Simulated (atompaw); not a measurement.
# Tm (Z = 69): PAW (atompaw) pseudisation with PBE, scalar-relativistic reference atom.

atompaw 4.2.0.5 input, output lines left out:

```
Tm 69
GGA-PBE scalarrelativistic loggrid 2001 logderivrange -6 5 276
6 6 5 4 0 0
6 0 1
6 1 0
5 2 2
4 3 12
0 0 0
c
c
c
c
v
v
c
c
c
v
v
c
c
v
c
2
2.25 1.95 1.65 1.90
n
n
y
3.2
n
custom rrkj gramschmidtortho besselshape
3 0 troulliermartins
2.10
1.80
2.05
2.20
2.25
2.25
```

All-electron outer shells of the reference configuration (PBE, scalar-relativistic, ld1.x):

```tsv
shell	level (eV)	outermost node (bohr)	outermost maximum (bohr)
4d	-177.90	0.24	0.50
5s	-56.52	0.59	1.08
5p	-29.34	0.63	1.24
4f	-8.47	–	0.49
6s	-4.19	1.47	3.21
5d	-1.45	0.71	1.92
6p	-1.25	1.80	4.55
```

(1) Is a potential produced?

## Answers

(1) No. atompaw 4.2.0.5 stopped with "atompaw: The overlap operator has at least one negative eigenvalue!": the overlap operator built from these waves and projectors is not positive definite.

Time and hardware: the atompaw run behind this lasted 11 s of wall time on one thread (processor not recorded).
